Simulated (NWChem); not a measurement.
|  | SMILES | formula | geometry optimised at |
|---|---|---|---|
| A | FB1C=CC=N1 | C3H3BFN | B3LYP/6-31G* (spherical d) |
| B | FC1=C(CC1)F | C4H4F2 | PBE0/def2-SVP |
| C | F[Si](S)(S)S | SiH3S3F | PBE0/def2-SVP |
| D | [F][Ti]([F])([I])[F] | TiIF3 | PBE-D3(BJ)/def2-SVP |

Q: Rank by dipole moment, lowest first, as NWChem gives it at B97-D/def2-SVP; def2 core potentials past Kr. Flexible species stand in one conformer each, which need not be the lowest.

A: D (0.38 D), C (0.74 D), B (1.83 D), A (2.83 D)
